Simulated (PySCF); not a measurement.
A side-by-side comparison of computed properties.

First species: C4H14OSi3.
InChI=1S/C4H14OSi3/c1-3-7-4(6)8-5-2/h3-4H,1,7-8H2,2,6H3/t4-/m1/s1

Second species: C4H3NO.
Structure used (GFN2-xTB), in Å, numbered top down from 1:
```xyz
9
C4H3NO angstrom
N      2.228    1.433   -0.482
C      1.584    0.508   -0.275
C      0.837   -0.661   -0.021
C     -0.491   -0.673    0.151
C     -1.312    0.543    0.093
O     -2.504    0.557    0.243
H      1.425   -1.570    0.027
H     -1.016   -1.598    0.344
H     -0.737    1.467   -0.105
```

Levels: PBE0/pcSseg-1 for dipole moment, HOMO energy, LUMO energy and HOMO–LUMO gap; GFN2-xTB for rotational constant A and rotational constant C. Geometries: GFN2-xTB. Each structure is a single optimised conformer of the isolated species, non-relativistic unless stated; the electronic structure was computed with PySCF and density fitting.

Dipoles, sizes and rotational constants follow the conformer. The torsions of the flexible species, by atom-mapped SMILES:
- `[CH2:1]=[CH:2][SiH2:3][C@@H:4]([SiH3:5])[SiH2:6][O:7][CH3:8]`: C1–C2–Si3–C4 -109°, C2–Si3–C4–Si5 66°, Si3–C4–Si6–O7 -57°, C4–Si6–O7–C8 180°
- `[N:1]#[C:2]/[CH:3]=[CH:4]\[CH:5]=[O:6]`: C3–C4–C5–O6 180°

| property | column X | column Y |
| --- | --- | --- |
| dipole moment | 3.24 D | 0.82 D |
| HOMO energy | -8.17 eV | -7.80 eV |
| LUMO energy | -3.18 eV | -0.30 eV |
| HOMO–LUMO gap | 4.99 eV | 7.50 eV |
| rotational constant A | 10.137 GHz | 1.802 GHz |
| rotational constant C | 1.729 GHz | 0.552 GHz |

Q: Which column belongs to which species?

A: Column X is the second species and column Y the first. The first has 22 atoms and 88 electrons, the second 9 and 42.

Q: How does each property change from the first species to the second?

A: dipole moment +2.42 D; HOMO energy -0.37 eV; LUMO energy -2.88 eV; HOMO–LUMO gap -2.51 eV; rotational constant A +8.335 GHz; rotational constant C +1.177 GHz.

On the first: The dipole equals about 2.7 × 10⁻³⁰ C·m (1 D = 3.33564 × 10⁻³⁰ C·m).

On the second: The dipole equals about 10.8 × 10⁻³⁰ C·m (1 D = 3.33564 × 10⁻³⁰ C·m). A dipole of 3.24 D is allowed in Cs, and pure rotational transitions are dipole-allowed.

Cost: of two timed runs behind this (PBE0/pcSseg-1 NMR shielding; inputs of 9 to 22 atoms), the shorter took 13 s of wall time and the longer 98 s, on one thread of Arm Neoverse V1 or Intel Xeon at 2.7 GHz. The hosts were shared, so the times are rough.
